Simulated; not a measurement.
Sn+, configuration [Kr] 4d10 5s2 5p1. All-electron calculation, Dirac Kohn-Sham, HCTH/407, spin-unpolarised, spherical densities, point nucleus; open shells are shared between the two j in proportion to 2j + 1. Program: a radial shooting solver on a logarithmic mesh with Libxc functionals.

Normalised radial functions P(r) = r R(r) (large component), r in bohr:

r,4p1/2,4d5/2,5p1/2
0.005006,0.0232,0.0002,0.0064
0.007772,0.0453,0.0006,0.0125
0.01197,0.0868,0.0020,0.0239
0.01859,0.1621,0.0068,0.0446
0.02886,0.2783,0.0214,0.0766
0.04481,0.4083,0.0618,0.1123
0.06903,0.4397,0.1551,0.1204
0.1072,0.1820,0.3278,0.0482
0.1664,-0.3827,0.5152,-0.1075
0.2584,-0.6722,0.4724,-0.1797
0.398,0.0088,-0.0373,0.0239
0.618,1.0633,-0.7769,0.2849
0.9596,1.0905,-1.0263,0.1026
1.49,0.4151,-0.6584,-0.4012
2.295,0.0608,-0.2353,-0.6584
3.564,0.0023,-0.0390,-0.4765
5.533,0.0000,-0.0022,-0.1706
8.592,0.0000,0.0000,-0.0185

4p1/2: eigenvalue -103.93 eV, 2 radial nodes at r = 0.125, 0.397 bohr, <r> = 0.864 bohr, 90 % of the charge inside 1.27 bohr. 4d5/2: eigenvalue -34.239 eV, 1 radial node at r = 0.389 bohr, <r> = 1.09 bohr, 90 % of the charge inside 1.70 bohr. 5p1/2: eigenvalue -10.709 eV, 3 radial nodes at r = 0.125, 0.385, 1.06 bohr, <r> = 2.85 bohr, 90 % of the charge inside 4.31 bohr.

Cost: the run behind this took 0.15 s (wall time) on one thread (processor not recorded).
